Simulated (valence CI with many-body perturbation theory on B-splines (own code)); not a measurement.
Level structure of Fl49+

Calculated by relativistic CI+MBPT: five valence electrons over a frozen Dirac-Fock core [Kr] 4d10 4f14, a basis of 9 s, 9 p, 8 d, 6 f, 3 g, 1 h functions for each j, with the one-electron correlation potential Σ1 (screened to all orders), the two-electron term Σ2, the three-electron term Σ3, Breit, model QED; selected single and double excitations, second order for the rest (own B-spline code, finite nucleus).

No measured spectrum was set against this ion. As an estimate, large intervals hold to a few tenths of a per cent, small ones and those within an open d or f shell to about a per cent. The list stops below the first excitations out of the core. The start configuration was taken from a lighter ion of the sequence.

Levels 1 to 6 of 6, with energies above the lowest level, (5s^2 5p1/2^2 5p3/2) J=3/2. "Leading %" is the weight of the configuration and term that name the level; weights of strongly mixed levels are sums over their largest components and can fall short. In the jj column 3d3/2^4 stands for four electrons in 3d with j = 3/2.

```csv
No.,Configuration,Term,J,E (eV),Leading %,g,Leading jj
1,5s²5p³,²P°,3/2,0.00,49,1.337,5s^2 5p1/2^2 5p3/2 (100 %)
2,5s²5p²5d,²D,3/2,176.62,43,0.790,5s^2 5p1/2^2 5d3/2 (100 %)
3,5s²5p²5d,²D,5/2,232.93,36,1.198,5s^2 5p1/2^2 5d5/2 (100 %)
4,5s²5p³,⁴S°,3/2,298.23,55,1.463,5s^2 5p1/2 5p3/2^2 (100 %)
5,5s²5p³,²D°,5/2,302.61,100,1.194,5s^2 5p1/2 5p3/2^2 (100 %)
6,5s²5p³,²P°,1/2,308.99,100,0.657,5s^2 5p1/2 5p3/2^2 (100 %)
```

The ionisation energy to 5s²5p² ³P0 of the next ion comes out as 2125.3 eV. All 6 levels together are meant to be complete up to 392.20 eV.

The run behind this took 2.3 min of wall time on one thread of Intel Xeon Platinum 8259CL (Skylake/Cascade Lake). The host was shared, so the time is rough.
